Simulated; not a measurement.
Reaction (redistribution): `[NH2][Sn][SH]` + `CC(C)[O][Al]([F])[Cl]` → `CC(C)[O][Sn][SH]` + `[NH2][Al]([F])[Cl]`

Isolated molecules relaxed with PBE0-D4/def2-TZVP; ΔE leaves out vibrations. CCSD(T)/CBS adds triple-zeta CCSD(T) − MP2 to the extrapolated MP2 energy (def2 sets, frozen cores). DFT in def2-TZVPP. B3LYP here is the variant with VWN-RPA as its local correlation; programs differ in this. def2 core potentials past Kr. For Sn outer-core shells are correlated without core-valence functions, which leaves a few kJ/mol of doubt a bond. Each species was taken in one conformer, which may not be the lowest.

`[NH2][Sn][SH]`:

Z-matrix (Å, degrees):
```
N
Sn 1 2.010
H 1 1.008 2 122.9
H 1 1.008 2 125.5 3 -179.9
S 2 2.443 1 92.6 3 180.0
H 5 1.342 2 93.4 1 -180.0
```

`CC(C)[O][Al]([F])[Cl]`:

```xyz
14

C     1.523   -0.124   -0.319
C     0.171   -0.774   -0.103
C    -0.252   -0.746    1.352
O    -0.809   -0.158   -0.914
Al   -1.464    1.367   -1.056
F    -0.985    2.615   -0.103
Cl   -2.931    1.724   -2.473
H     2.300   -0.645    0.244
H     1.794   -0.148   -1.377
H     1.503    0.918    0.016
H     0.225   -1.818   -0.434
H     0.461   -1.290    1.976
H    -1.234   -1.207    1.474
H    -0.300    0.286    1.716
```

`CC(C)[O][Sn][SH]`:

Cartesian coordinates in Å:
```
C -0.681 1.352 0.113
C -0.741 0.067 -0.693
C 0.573 -0.245 -1.384
O -1.173 -1.017 0.103
Sn -0.542 -1.999 1.682
S 1.554 -0.811 2.165
H -1.644 1.542 0.592
H 0.087 1.295 0.888
H -0.446 2.201 -0.534
H -1.512 0.187 -1.467
H 0.488 -1.173 -1.954
H 0.845 0.557 -2.075
H 1.383 -0.357 -0.659
H 1.809 -1.600 3.223
```

`[NH2][Al]([F])[Cl]`:

Z-matrix (Å, degrees):
```
N
Al 1 1.746
H 1 1.006 2 124.6
H 1 1.006 2 124.3 3 -180.0
F 2 1.641 1 119.8 3 -0.0
Cl 2 2.079 1 121.2 3 180.0
```

| level | ΔE (kcal/mol) | difference from CCSD(T)/CBS |
| --- | --- | --- |
| r2SCAN-D4 | 3.4 | 1.0 |
| PBE0-D4 | 3.0 | 0.6 |
| B3LYP-D4 | 2.3 | -0.1 |
| B2PLYP | 3.5 | 1.1 |
| PBE | 2.9 | 0.5 |
| B3LYP | 4.0 | 1.6 |
| HF/def2-TZVPP | 6.5 | 4.1 |
| MP2/def2-TZVPP | 3.0 | 0.6 |
| SCS-MP2/def2-TZVPP | 3.5 | 1.1 |
| CCSD/def2-TZVPP | 4.1 | 1.7 |
| CCSD(T)/def2-TZVPP | 3.4 | 1.0 |
| HF/def2-QZVPP | 6.4 | 4.0 |
| SCS-MP2/def2-QZVPP | 2.9 | 0.5 |
| HF/CBS(def2) | 6.3 | 3.9 |
| MP2/CBS(def2) | 2.0 | -0.4 |
| CCSD/CBS(def2) | 3.2 | 0.8 |
| CCSD(T)/CBS | 2.4 | 0 |

Largest T1 diagnostic among the species: 0.016.

The D4 term adds −1.7 kcal/mol with B3LYP and −1.0 kcal/mol with PBE0; it sums over pairs of atoms, weighted by their polarisabilities, and B3LYP, whose exchange is more repulsive, gets the larger term. In def2-TZVPP, CCSD(T) changes the Hartree–Fock value by −3.2 kcal/mol (the triples alone add −0.8 kcal/mol) and MP2 changes it by −3.6 kcal/mol. From PBE to PBE0 (25 % exact exchange), in def2-TZVPP and without D4, ΔE moves by +1.1 kcal/mol.

CCSD(T)/CBS has its own doubt, a few kJ/mol and more with outer-core shells, so smaller differences from it don't rank the levels.

Wall times of runs on species here (6 to 14 atoms): PBE0-D4/def2-TZVPP single point (4 runs), 1.9 to 2.4 s each on 2 threads, plus one NVIDIA H100 GPU for 2 of the runs; B3LYP-D4/def2-TZVPP single point (4 runs), 2.4 to 3.3 s each on 2 threads, plus one NVIDIA H100 GPU for 2 of the runs; r2SCAN-D4/def2-TZVPP single point (4 runs), 2.6 to 3.9 s each on 2 threads, plus one NVIDIA H100 GPU for 2 of the runs; CCSD(T)/def2-TZVPP single point (4 runs), 8.1 to 34 s each on 2 threads, plus one NVIDIA H100 GPU for 2 of the runs; PBE0-D4/def2-TZVP relaxation (4 runs), 14 to 57 s each on 2 threads, plus one NVIDIA H100 GPU for 2 of the runs; PBE0-D4/def2-TZVP vibrational analysis (2 runs), 56 to 80 s each on 2 threads. The processor was AMD EPYC 7R13 (where recorded). Some hosts and some GPUs were shared with other jobs. The program was a development build.
